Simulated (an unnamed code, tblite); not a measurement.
Cost and result up the ladder for W(C6H5Cl)(CO)3 (C9H5ClO3W) (19 atoms). Charge 0, multiplicity 1. Geometry: r2SCAN-D4/def2-SVP.

```xyz
19

W     0.564    0.386   -0.234
C    -0.263   -1.115    1.395
Cl    0.570   -1.788    2.760
C    -0.256   -1.827    0.163
C    -0.948   -1.260   -0.947
C    -1.711   -0.068   -0.809
C    -1.672    0.632    0.429
C    -0.992    0.096    1.560
H     0.296   -2.763    0.074
H    -0.920   -1.777   -1.909
H    -2.253    0.344   -1.661
H    -2.206    1.580    0.532
H    -0.994    0.608    2.523
C     2.321    0.395    0.702
O     3.315    0.355    1.296
C     0.731    2.358   -0.426
O     0.771    3.514   -0.525
C     1.554    0.229   -1.951
O     2.092    0.099   -2.971
```

The unnamed code on 2 threads of AMD EPYC 7R13 on a shared host and a share (18 GiB) of an NVIDIA H100 80GB HBM3; xTB runs through tblite. Times are rough, summed over both states, and most runs start from the orbitals of an earlier one. PBE-QIDH/def2-TZVP serves as the yardstick here, not as an exact answer. The other state is a doublet.

In the def2 sets W takes a core potential; there is no spin–orbit coupling. The xTB rows come from tblite. Correlated methods freeze 17 core orbitals; core or outer-core shells of W are correlated, in sets that lack core-valence functions. Single mean-field runs in def2-TZVP are fitted with def2-universal-jkfit.

Raw xTB energies of ions are shifted by several eV.

```
                            level  functions  wall time  vertical IE (eV)  difference from PBE-QIDH/def2-TZVP (eV)
                         GFN1-xTB         76          -             13.75                                     5.96
                         GFN2-xTB         71          -             12.38                                     4.59
   PBE-D4/def2-TZVP (with forces)        479       16 s              7.74                                    -0.05
              r2SCAN-D4/def2-TZVP        479       19 s              7.70                                    -0.09
revPBE-D4/def2-TZVP (with forces)        479       19 s              7.70                                    -0.10
               PBE-QIDH/def2-TZVP        479       20 s              7.79                                     0.00
                PBE0-D4/def2-TZVP        479       21 s              7.67                                    -0.12
                ωB97X-V/def2-TZVP        479       26 s              7.41                                    -0.38
```
